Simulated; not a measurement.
Question: The mean radii <r> (bohr) of the occupied orbitals of an atom or ion are listed with their occupations. All-electron calculation, scalar-relativistic Kohn-Sham, PBEsol, spin-polarised, spherical densities, finite nucleus; Fermi nuclear charge, rms radius of each element as measured or else 0.836 A^(1/3) + 0.57 fm. Program: a radial shooting solver on a logarithmic mesh with Libxc functionals.

| orbital | occ. | <r> |
|---|---|---|
| 1s up | 1 | 0.01124 |
| 1s down | 1 | 0.01124 |
| 2s up | 1 | 0.04714 |
| 2s down | 1 | 0.04714 |
| 2p up | 3 | 0.04577 |
| 2p down | 3 | 0.04577 |
| 3s up | 1 | 0.1222 |
| 3s down | 1 | 0.1222 |
| 3p up | 3 | 0.1295 |
| 3p down | 3 | 0.1295 |
| 3d up | 5 | 0.1187 |
| 3d down | 5 | 0.1187 |
| 4s up | 1 | 0.2614 |
| 4s down | 1 | 0.2614 |
| 4p up | 3 | 0.2874 |
| 4p down | 3 | 0.2873 |
| 4d up | 5 | 0.2965 |
| 4d down | 5 | 0.2964 |
| 4f up | 7 | 0.2842 |
| 4f down | 7 | 0.2841 |
| 5s up | 1 | 0.5210 |
| 5s down | 1 | 0.5200 |
| 5p up | 3 | 0.5895 |
| 5p down | 3 | 0.5883 |
| 5d up | 5 | 0.6605 |
| 5d down | 5 | 0.6594 |
| 6s up | 1 | 1.006 |
| 5f up | 5 | 0.7717 |
| 6p up | 3 | 1.158 |
| 6p down | 3 | 1.164 |
| 6f up | 1 | 1.677 |

Name the element and its charge. Open shells, if any, are filled with parallel spins first.

Answer: Z = 104, rutherfordium, charge +13: Rf13+ in [Xe] 4f14 5d10 5f5 6s1 6p6 6f1. The 1s radius gives Z: for a bare nucleus <r> = (2 gamma + 1)/(2Z) with gamma = sqrt(1 - (Z/c)^2), 0.01107 bohr for Z = 104, and screening makes it slightly larger (0.01124 here). The occupations add up to 91, and the charge is Z minus that.

Run time: the calculation behind this needed 0.3 s on one thread (processor not recorded).
